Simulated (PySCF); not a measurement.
Species: C4H5F2O3 (doublet state).
Cartesian coordinates in Å at the GFN2-xTB level; atoms count from 1:
```xyz
14
C4H5F2O3 angstrom
F      2.844   -0.336    0.875
C      2.183    0.114   -0.224
F      2.955    1.058   -0.769
O      0.999    0.677    0.111
C      0.004   -0.235    0.585
O     -0.342   -1.116   -0.435
C     -1.426   -0.548   -1.075
C     -1.908    0.585   -0.239
O     -1.098    0.477    0.937
H      2.103   -0.736   -0.928
H      0.403   -0.789    1.445
H     -2.020   -1.226   -1.653
H     -1.739    1.562   -0.718
H     -2.958    0.513    0.062
```

The hyperfine couplings belong to this conformer and change with its torsions.

As a line formula: `FC(F)O[C@@H]1O[CH]CO1` [radical].

Computed with PySCF 2.14.0, UKS B3LYP, pcH-1 on C F H O, non-relativistic, mean-field spin-orbit, GIAO. One conformer (not necessarily the lowest) at the GFN2-xTB geometry, without solvent, vibrations or thermal averaging. A GFN2-xTB geometry isn't a minimum of the functional, and hyperfine couplings can be far from their values at a DFT geometry. No stability test was run, so a lower SCF solution isn't excluded.

(1) What is the g tensor, term by term?

(2) How much does each term add to the isotropic shift?

(3) What are the electron Larmor frequencies g μB B/h along the three axes at 340 mT?

(4) In a frozen sample, at which fields do the three g values resonate at 9.5, 34, 94 and 263 GHz (hyperfine left aside), and which band first spreads them over more than twice a line width of 0.3 mT?

## Answers

(1) 
```tsv
Δg (ppm)	1	2	3
relativistic mass correction	-189	-189	-189
gauge correction	-5	52	34
orbital Zeeman/spin–orbit	62	1103	1927
total	-132	965	1772
```

So g = 2.00219, 2.00328, 2.00409 and g_iso = 2.00319; the tensor is rhombic: the two nearest values differ by 42 % of g3 − g1. Axes: g2 points within 13° of the O6–C7 bond and g3 points within 4° of the C5–O6 bond.

(2) The orbital-Zeeman/spin–orbit term 1030, the mass correction -189 and the gauge correction 27 ppm, for a total of 869 ppm. The orbital-Zeeman/spin–orbit term is the largest in size. The mass correction is the same along every axis, so the anisotropy comes from the other two: their spans along these axes are 56 (gauge) and 1865 ppm (orbital Zeeman/spin–orbit).

(3) 9.5279, 9.5331, 9.5369 GHz for g1, g2 and g3, a range of 9.1 MHz.

(4) 
| band | GHz | B(g3) mT | B(g2) mT | B(g1) mT | spread mT |
| --- | --- | --- | --- | --- | --- |
| X | 9.5 | 338.68 | 338.82 | 339.01 | 0.32 |
| Q | 34.0 | 1212.13 | 1212.62 | 1213.28 | 1.15 |
| W | 94.0 | 3351.19 | 3352.54 | 3354.37 | 3.19 |
| J | 263.0 | 9376.20 | 9379.97 | 9385.11 | 8.92 |

The spread grows in proportion to the frequency. Q band is the first where it exceeds 0.6 mT.

Largest spin populations (Mulliken): C7 (+0.91), O6 (+0.10) and C8 (-0.06). C7 is the only atom above +0.15. The angles at C7 add up to 350.3°, so it is slightly pyramidal.

The HOMO–LUMO gaps are 6.81 eV among the α and 6.86 eV among the β orbitals.

Cost: the PySCF run behind this (14 atoms in its input) took 2.1 min (wall time) on one thread of AMD EPYC, with a peak memory of 0.96 GiB. The host was shared, so the time is rough.
